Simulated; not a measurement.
```yaml
crystal:
  periodic: [false, false, false]
  atoms:
    - {symbol: Si, position_ang: [0.697373, -0.590387, 0.534826]}
    - {symbol: C, position_ang: [0.847969, -0.779053, 2.385658]}
    - {symbol: H, position_ang: [1.196725, -1.795502, 2.630845]}
    - {symbol: H, position_ang: [-0.126471, -0.635626, 2.879767]}
    - {symbol: H, position_ang: [1.565936, -0.066530, 2.823603]}
    - {symbol: C, position_ang: [2.350919, -0.789283, -0.311287]}
    - {symbol: H, position_ang: [2.731522, -1.816134, -0.185025]}
    - {symbol: H, position_ang: [3.105790, -0.095921, 0.094546]}
    - {symbol: H, position_ang: [2.262327, -0.594989, -1.392098]}
    - {symbol: O, position_ang: [0.008415, 0.878361, 0.122655]}
    - {symbol: C, position_ang: [0.001178, 2.092923, 0.860620]}
    - {symbol: C, position_ang: [-1.117656, 2.959661, 0.308312]}
    - {symbol: C, position_ang: [1.360020, 2.776234, 0.773620]}
    - {symbol: H, position_ang: [-0.926176, 3.238167, -0.752454]}
    - {symbol: H, position_ang: [-0.926176, 3.188167, -0.752454]}
    - {symbol: H, position_ang: [-1.197385, 3.906923, 0.864036]}
    - {symbol: H, position_ang: [-2.079386, 2.429606, 0.375922]}
    - {symbol: H, position_ang: [2.150937, 2.143903, 1.208220]}
    - {symbol: H, position_ang: [1.616852, 2.968114, -0.280816]}
    - {symbol: H, position_ang: [1.359013, 3.735631, 1.314980]}
    - {symbol: O, position_ang: [-0.350892, -1.763715, -0.005765]}
    - {symbol: C, position_ang: [-1.370699, -1.628715, -0.992512]}
    - {symbol: C, position_ang: [-2.151056, -2.931534, -1.013250]}
    - {symbol: C, position_ang: [-0.773311, -1.282786, -2.350477]}
    - {symbol: H, position_ang: [-2.046783, -0.803630, -0.690027]}
    - {symbol: H, position_ang: [-1.491111, -3.761768, -1.312629]}
    - {symbol: H, position_ang: [-2.992201, -2.876994, -1.721730]}
    - {symbol: H, position_ang: [-2.547399, -3.154910, -0.011496]}
    - {symbol: H, position_ang: [-0.260687, -0.308896, -2.309205]}
    - {symbol: H, position_ang: [-0.048380, -2.055487, -2.655738]}
    - {symbol: H, position_ang: [-1.559028, -1.219271, -3.120201]}
basis:
  gaussian: {orbitals: def2-mTZVPP}
hamiltonian: {xc: {name: PBEsol}, dispersion: d3bjatm}
```

```sh
$ dft run in.yaml --threads 2 --pin off --events-out ev --progress --plain --max-ram 32768MiB --backend cuda --devices 0, --max-vram 18GiB
```

Output, abridged:

```
Functional definition: PBEsol
  name "PBEsol"
  cite "Perdew et al., Phys. Rev. Lett. 100, 136406 (2008) doi:10.1103/PhysRevLett.100.136406"
  cite "Perdew, Burke & Ernzerhof, Phys. Rev. Lett. 77, 3865 (1996) doi:10.1103/PhysRevLett.77.3865"
  parent pbesol
  exchange = pbesol_x
  correlation = pbesol_c
3177 factors; their error is unknown
mean field evaluation 1: about -20226.1049 eV, gradient 1.3e2 eV
mean field evaluation 2: about -20156.4895 eV, gradient 2.1e2 eV
mean field evaluation 4: about -20262.1691 eV, gradient 2.3e1 eV
mean field evaluation 8: about -20263.3547 eV, gradient 3.1e-1 eV
mean field evaluation 16: about -20263.2434 eV, gradient 6.7e-3 eV
mean field -20263.24337790 eV, -744.6604592181 hartree, gradient 3.6e-5 eV, S^2 0.000000; 0 other end points of the search recorded, 0 dependent functions left out
reference -20263.24343741 eV, -744.6604614050 hartree; 49, 49 occupied and 278, 278 virtual orbitals, 3177 factors
Total energy: -20263.60398358 eV, -744.6737112325 hartree
```

Q: Something in this input is off. What?

A: One atom was put on top of another. Self-consistency was reached. The result belongs to that input, not to the species as meant.

Time and hardware: the run behind this (31 atoms in its input) took 5.5 s (wall time) on one NVIDIA H100 GPU, with 2 threads of AMD EPYC 7R13. The host and GPU were shared, so the time is rough. The program was a development build.
